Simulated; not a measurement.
Input:
A basis named .json is the Basis Set Exchange file of that set.

Input:
```yaml
crystal:
  periodic: [false, false, false]
  atoms:
    - {symbol: Ga, position_ang: [-0.00000000, -0.00000000, -0.77799776]}
    - {symbol: Cl, position_ang: [0.00000000, 0.00000000, 1.41870179]}
basis:
  gaussian:
    orbitals: def2-QZVPPD.json
total_charge: 1
magnetization: {spin_polarized: true, initial_magnetization: 1}
correlation: {method: ccsd_t, electrons: outside_noble_gas}
```

Problem. What final total energy does it print?

Solution. -2382.82933 Eh (CCSD(T)/def2-QZVPPD). The basis has 174 functions.

This state (charge 1, doublet) is run at the relaxed geometry of the species with charge 0 and multiplicity 3.
